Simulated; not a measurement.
The numbers below are computed, except where a source is named.
Cm87+, configuration [He] 2s2 2p5. Code: a radial shooting solver on a logarithmic mesh with Libxc functionals. Model: scalar-relativistic Kohn-Sham, PBEsol, spin-polarised, spherical densities, finite nucleus; open shells are filled with parallel spins first (spin-orbit coupling, left out, can overturn this in heavy ions); Fermi nuclear charge, rms radius 5.8153 fm.

Unscreened Slater integrals over Kohn-Sham orbitals (cm^-1). They are taken over the spin-up orbitals.

| integral | value |
|---|---|
| F0(2p,2p) | 4041400 |
| F2(2p,2p) | 1898600 |
| F0(2p,2s) | 3865600 |
| G1(2p,2s) | 2255900 |
| F0(2p,1s) | 5542700 |
| G1(2p,1s) | 1044200 |
| F0(2s,2s) | 3767700 |
| F0(2s,1s) | 5411800 |
| G0(2s,1s) | 598570 |
| F0(1s,1s) | 1.6538e+07 |

Derived for the open shells (J is the average intra-shell exchange parameter used in DFT+U). 2p: J = F2/5 = 379700 cm^-1.

Time and hardware: the run behind this took 0.08 s of wall time on one thread (processor not recorded).
